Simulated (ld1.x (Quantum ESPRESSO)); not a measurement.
## Pseudopotential generation for nickel (Ni): PAW, PBE, scalar-relativistic.

```
Element                 : Ni (Z = 28)
Generator               : ld1.x (Quantum ESPRESSO) 7.5
Type                    : PAW
Functional              : PBE
Relativity              : scalar-relativistic
Frozen core             : [Ne]
Valence charge          : 18
Reference configuration : 3s2 3p6 3d8 4s2 4p0
Partial waves           : 3s (bound): rcut 1.20, rcutus 1.35 bohr; 4s (bound): rcut 1.20, rcutus 1.35 bohr; 3p (bound): rcut 1.10, rcutus 1.35 bohr; 4p (bound, empty): rcut 1.10, rcutus 1.35 bohr; 3d (bound): rcut 1.05, rcutus 1.20 bohr; 3d channel at 0.1 Ry: rcut 1.05, rcutus 1.20 bohr
Local potential         : all-electron potential smoothed inside 1.10 bohr (lloc = -2)
Core correction         : a·sin(br)/r model core, default radius (core density twice the valence density)
Augmentation charge     : BESSEL, radius 1.10 bohr
```

All-electron outer shells of the reference configuration (PBE, scalar-relativistic, ld1.x):

```json
{"shell": "2s", "level (eV)": "-981.83", "outermost node (bohr)": "0.07", "outermost maximum (bohr)": "0.21"}
{"shell": "2p", "level (eV)": "-844.68", "outermost node (bohr)": "–", "outermost maximum (bohr)": "0.16"}
{"shell": "3s", "level (eV)": "-111.06", "outermost node (bohr)": "0.30", "outermost maximum (bohr)": "0.64"}
{"shell": "3p", "level (eV)": "-71.39", "outermost node (bohr)": "0.27", "outermost maximum (bohr)": "0.65"}
{"shell": "3d", "level (eV)": "-8.87", "outermost node (bohr)": "–", "outermost maximum (bohr)": "0.63"}
{"shell": "4s", "level (eV)": "-5.64", "outermost node (bohr)": "0.92", "outermost maximum (bohr)": "2.24"}
{"shell": "4p", "level (eV)": "-1.22", "outermost node (bohr)": "1.00", "outermost maximum (bohr)": "3.17"}
```

Calculated quality:

| Quantity | Value |
| --- | --- |
| Largest excitation error | -7.0 meV (all-electron minus pseudo) for 3s2 3p6 3d6 4s0 4p0, out of 7 test configurations |
| Lowest eigenvalue of the overlap operator | -0.16 (s channel); it is negative, so in a basis up to 400 Ry S is not positive definite and the file is unfit for use |

The ghost test of this file was not conclusive. Its overlap operator is not positive definite in a basis up to 400 Ry (lowest eigenvalue s -0.16), so the file is unfit for use: the generalised eigenproblem breaks down once the basis is large enough, and its test numbers describe a broken file.

Generation and tests took about 5 s on one core of a shared server CPU.
